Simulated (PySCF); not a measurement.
Compound: C2H9NSi2.
SMILES with atom numbers: `[CH2:1]1[CH2:2][SiH2:3][NH:4][SiH2:5]1` (hydrogens: H6, H7 on C1; H8, H9 on C2; H10, H11 on Si3; H12 on N4; H13, H14 on Si5)

Level: PBE0/def2-SVPD in PySCF, non-relativistic, on one gas-phase PBE0-D3(BJ)/def2-SVP geometry that isn't relaxed in the solvent. The solvent is an IEF-PCM continuum (cavity from Bondi-type radii × 1.2). Specific hydrogen bonds and non-electrostatic terms are outside this model.

Gas phase at PBE0/def2-SVPD: HOMO -7.21 eV, LUMO 0.29 eV, dipole 0.14 D.

**Question.** What does the continuum do to the energy, the frontier levels and the dipole at PBE0/def2-SVPD in methanol and water?

**Answer.** 
```csv
solvent,ε,E(solvent) − E(gas) (kcal/mol),polarisation term (kcal/mol),distortion of the solute (kcal/mol),HOMO (eV),LUMO (eV),dipole (D)
methanol,32.61,-2.08,-2.28,0.20,-7.15,0.43,0.22
water,78.36,-2.15,-2.36,0.21,-7.15,0.43,0.22
```

The first energy column is the sum of the next two and covers electrostatics alone. From methanol to water the lowering changes by a factor 1.03, Onsager's factor (ε − 1)/(2ε + 1) by 1.03 and ε itself by 2.4.

**Question.** How does the static polarisability (PBE0/def2-SVPD, frozen core, with the continuum's full static response) change?

**Answer.** 
| medium | isotropic (au) | principal values (au) | ⟨r²⟩ of the electrons (bohr²) |
| --- | --- | --- | --- |
| gas | 81.8 | 71.9, 80.4, 93.1 | 684.2 |
| methanol | 112.2 | 103.2, 109.1, 124.2 | 684.4 |
| water | 113.4 | 104.6, 110.2, 125.3 | 684.4 |

The isotropic value in water is 1.39 times the gas-phase one; no cavity-field correction is applied. ⟨r²⟩ is taken about the centre of nuclear charge.

Cost: about 50 s of CPU time on one thread; the machine was shared, so the figure is rough. This is the whole response run at PBE0/def2-SVPD in water, SCF included.
